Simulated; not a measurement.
Reaction (redistribution): `CB(Cl)Br` + `OB(Cl)CF` → `CB(Br)CF` + `OB(Cl)Cl`

Gas-phase electronic energies from the program, PBE0-D4/def2-TZVP geometries. CBS: MP2 limit from def2 TZ/QZ plus the TZ coupled-cluster correction, frozen cores. This one scheme is used for every species. Functionals use def2-TZVPP. For Br outer-core shells are correlated without core-valence functions, which leaves a few kJ/mol of doubt a bond. Scalar relativity is left out up to krypton. One conformer a species, not always the lowest.

```csv
level,ΔE (kJ/mol)
PBE0-D4,-8.5
SCS-MP2/def2-QZVPP,-8.0
```

Question: What does CCSD(T)/CBS give? (An estimate is asked.)

Answer: Computed: -8.0 kJ/mol. The listed levels differ from it by -0.5, 0.0 kJ/mol.

Largest T1 diagnostic among the species: 0.012.

CCSD(T)/CBS has its own doubt, a few kJ/mol and more with outer-core shells, so smaller differences from it don't rank the levels.

Wall times of runs on species here: PBE0-D4/def2-TZVP vibrational analysis (3 runs), 54 s to 3.1 min each. They ran on 2 threads of AMD EPYC 7R13 or Arm Neoverse V2 (where recorded). Some shared hosts; development build.
